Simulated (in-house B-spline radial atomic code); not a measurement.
RPA and G0W0 for At III (At2+), [Xe] 4f14 5d10 6s2 6p3, highest spin, as one setting changes: the highest l of the empty states. Start: PBE. A dash marks a level of low quasi-particle weight. Computed with an all-electron radial atomic-structure program (B-spline basis): all electrons, scalar-relativistic (spin-free one-electron X2C), finite nucleus, each spin shell either full or empty, empty states to the listed l with an (l + 1/2)⁻⁴ tail; G0W0 by contour deformation at full frequency.

Without the two-electron picture change, the correlation of inner shells comes somewhat too large for so heavy an element.

Spin-orbit coupling, left out, splits p levels strongly here.

```csv
highest l of the empty states,RPA summed (Eh),RPA extrapolated (Eh),G0W0 level (eV)
5,-6.4297,-7.5579,6p up -29.030
6,?,?,?
7,?,?,?
8,-7.197,-7.5009,6p up -29.015
9,-7.2728,-7.4778,6p up -29.012
10,-7.3198,-7.4622,6p up -29.010
11,-7.35,-7.4514,6p up -29.009
```

Task: What belongs in the row for 6?

Result: RPA summed (Eh): -6.8438; RPA extrapolated (Eh): -7.555; G0W0 level (eV): 6p up -29.030.

Task: What belongs in the row for 7?

Result: RPA summed (Eh): -7.0688; RPA extrapolated (Eh): -7.5288; G0W0 level (eV): 6p up -29.020.

Time and hardware: 7 timed runs behind this needed 3.8 to 7.2 s of wall time each (median 5.7 s), on one thread (processor not recorded).
